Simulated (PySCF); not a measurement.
Ga(Cl)2(OH)(NH3) (Cl2GaH4NO), SMILES N.[Ga]([Cl])([OH])[Cl] (of its parts, which are bonded in the computed structure), neutral, multiplicity 1.

Geometry: B3LYP-D3(BJ)/def2-SVP. The structure was generated by enumeration; whether it is a known compound was not checked. One conformer was computed; it need not be the lowest.

Two levels are set side by side: PBE/def2-TZVP (PySCF) and PBE0/def2-TZVP (PySCF). Same geometry, gas phase. Differences are taken from unrounded values.

```tsv
quantity	PBE0	PBE	PBE minus PBE0
orbital gap (eV)	7.78	5.26	-2.51
highest occupied level (eV)	-8.30	-6.69	1.62
lowest empty level (eV)	-0.53	-1.42	-0.90
dipole moment (D)	4.92	4.88	-0.04
mean polarisability (bohr³)	62.6	66.0	3.4
```

Without exact exchange PBE keeps part of each electron's self-repulsion, which lifts occupied levels and narrows the gap. Loosely held outer electrons make PBE densities more polarisable. Differences between two approximate levels are no errors against the true value.

Rough cost on one machine, each run with all the roots and properties that it gave: PBE0 against PBE within a factor of 2.
